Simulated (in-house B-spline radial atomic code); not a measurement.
Radial electron density of the meitnerium ion Mt⁸⁺, [Rn] 5f14 6d1. Level of theory: scalar-relativistic (X2C) BP86, spin-polarised, spherical fractional occupations, Fermi nucleus of rms radius 6.01962 fm; calculated with an all-electron radial atomic-structure program (B-spline basis).

One-electron X2C: radii and densities carry no picture-change correction, so inner-shell <1/r> comes out high (for 1s by about 2 % at Z = 33, 5 % at 54, 10 % at 75, 30 % at 118) and <r> low.

Columns: r (bohr), 4πr²n(r) (electrons per bohr), bar.

```
0.000183    20.64 ####
0.000228    26.26 #####
0.000284    32.94 ######
0.000353    40.76 ########
 0.00044     50.1 ##########
0.000547    60.88 ############
0.000681    73.42 ##############
0.000847    87.61 #################
 0.00105    103.2 ####################
 0.00131    120.5 ########################
 0.00163    138.5 ###########################
 0.00203    156.2 ###############################
 0.00253    172.5 ##################################
 0.00314      185 ####################################
 0.00391    192.4 ######################################
 0.00487    192.6 ######################################
 0.00606    184.9 ####################################
 0.00754    170.9 #################################
 0.00938    154.8 ##############################
  0.0117    143.9 ############################
  0.0145    146.3 #############################
  0.0181    166.4 #################################
  0.0225    197.5 #######################################
   0.028    223.2 ############################################
  0.0348    224.6 ############################################
  0.0433    200.4 #######################################
  0.0539    177.2 ###################################
   0.067    186.3 ####################################
  0.0834    217.3 ###########################################
   0.104    218.4 ###########################################
   0.129    176.5 ###################################
   0.161    149.6 #############################
     0.2    167.2 #################################
   0.249    164.6 ################################
   0.309    112.4 ######################
   0.385    71.45 ##############
   0.479    69.02 ##############
   0.596    65.09 #############
   0.742    47.06 #########
   0.923    30.27 ######
    1.15    18.04 ####
    1.43    8.589 ##
    1.78    2.803 #
    2.21   0.5962 
    2.75  0.07702 
    3.43 0.005568 
    4.26 0.0002007 
     5.3 2.445e-06
```

On this grid the curve has 4 maxima, near 0.00487, 0.0348, 0.104, 0.2 bohr.

The 6d up radial function P(r) = rR(r), positive near the nucleus:

```tsv
r (bohr)	P
0.00391	0.001127
0.00606	0.003311
0.00938	0.00949
0.0145	0.02587
0.0225	0.06525
0.0348	0.1408
0.0539	0.2343
0.0834	0.227
0.129	-0.03947
0.2	-0.3381
0.309	-0.02867
0.479	0.4987
0.742	0.01154
1.15	-0.8604
1.78	-0.8034
2.75	-0.2254
4.26	-0.01387
```

Time and hardware: the calculation behind this took 0.41 s on one thread (processor not recorded).
